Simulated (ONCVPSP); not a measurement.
**Pseudopotential generation for Si: ONCV, PBE, scalar-relativistic.**

```
Element                 : silicon (Si)
Generator               : ONCVPSP 4.0.1
Type                    : optimised norm-conserving Vanderbilt (ONCV)
Functional              : PBE
Relativity              : scalar-relativistic
Frozen core             : [Ne]
Valence charge          : 4
Reference configuration : 3s2 (charge +2)
Partial waves           : 3s: rc 1.30 bohr, ncon 4, nbas 8, qcut 6.3 1/bohr, 2 projectors, debl 1.8 Ha; p scattering state at 0.11 Ha: rc 1.05 bohr, ncon 4, nbas 8, qcut 9.1 1/bohr, local
Local potential         : the p channel
Core correction         : Teter function, fcfact 3.75, rcfact 1.65
```

All-electron outer shells of the reference configuration (PBE, scalar-relativistic, ld1.x):

```csv
shell,level (eV),outermost node (bohr),outermost maximum (bohr)
2p,-116.91,–,0.39
3s,-28.54,0.71,1.69
```

Problem. Is a potential produced?

Solution. No. ONCVPSP 4.0.1 stopped with "optimize: ERROR ps0norm > uunorm, code will stop": the continuity conditions at rc already need more norm inside rc than the all-electron wave has, so norm conservation cannot be met. It happened in the s channel.

Timing: the ONCVPSP run behind this lasted 0.3 s of wall time on one thread (processor not recorded).
